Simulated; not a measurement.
`C[S][Zn][Cl]` + `CC` → `C[CH2][Zn][Cl]` + CH₃SH at 600 K and 1 bar (formal exchange of groups at a Zn–S bond).

Computed with an electronic-structure code on PBE0-D4/def2-TZVP structures; ΔE is electronic, products minus reactants. CCSD(T)/CBS is the MP2 limit (def2-TZVPP, def2-QZVPP) plus CCSD(T) − MP2 in def2-TZVPP, frozen cores. This one scheme is used for every species. Scalar relativity is left out up to krypton. One conformer a species, not always the lowest.

```
         species  CCSD(T)/CBS energy (Eh)  H − E (kJ/mol)  S (J/(mol·K))
  `C[S][Zn][Cl]`              -2675.87800           154.9          417.6
            `CC`                -79.71954           228.8          274.9
`C[CH2][Zn][Cl]`              -2317.32947           224.3          409.1
           CH₃SH               -438.22835           152.3          296.8
```

H − E and S are ideal-gas, rigid-rotor, harmonic terms from PBE0-D4/def2-TZVP, for one conformer and one mirror image of each species. 1 Eh = 2625.50 kJ/mol, R = 8.31446 J/(mol·K).

By hand: ΔE, ΔH, ΔS and ΔG.

ΔE = (-2317.32947) + (-438.22835) − (-2675.87800) − (-79.71954) = 0.03972 Eh = 104.3 kJ/mol. Δ(H − E) = 224.3 + 152.3 − 154.9 − 228.8 = -7.1, so ΔH = 97.2 kJ/mol. ΔS = 409.1 + 296.8 − 417.6 − 274.9 = 13.4 J/(mol·K). ΔG = 97.2 − 600 × (13.4)/1000 = 89.2 kJ/mol.

By hand: the equilibrium constant, and the temperature at which ΔG would vanish if ΔH and ΔS stayed fixed.

log₁₀ K = −ΔG/(RT ln 10) = -7.8. ΔG = 0 at ΔH/ΔS = 7254 K, far beyond where these terms or the molecules hold.

The number of gas molecules stays the same, so ΔS is small and ΔH decides. A doubt of 5 kJ/mol in ΔE shifts log₁₀ K by 0.4 here. Other conformers and mirror images would add mixing entropy, several J/(mol·K) or more a flexible species. These are equilibria of isolated gas molecules and say nothing of rates. Largest T1 diagnostic: 0.013 (customary marks: 0.02 for closed shells, 0.045 for open ones).

Wall-clock times of runs on species here (6 to 9 atoms): PBE0-D4/def2-TZVPP single point (4 runs), 0.35 to 2.5 s each; CCSD(T)/def2-TZVPP single point (2 runs), 1.4 to 6 s each; PBE0-D4/def2-TZVP relaxation (4 runs), 2.7 to 20 s each; PBE0-D4/def2-TZVP vibrational analysis (4 runs), 7.5 s to 1.7 min each; CCSD(T)/def2-QZVPP single point (2 runs), 14 s to 4.8 min each. They ran on 2 to 4 threads of Arm Neoverse V2 or Intel Xeon 6975P-C (where recorded). Some hosts were shared, so the times are rough. The program was a development build.
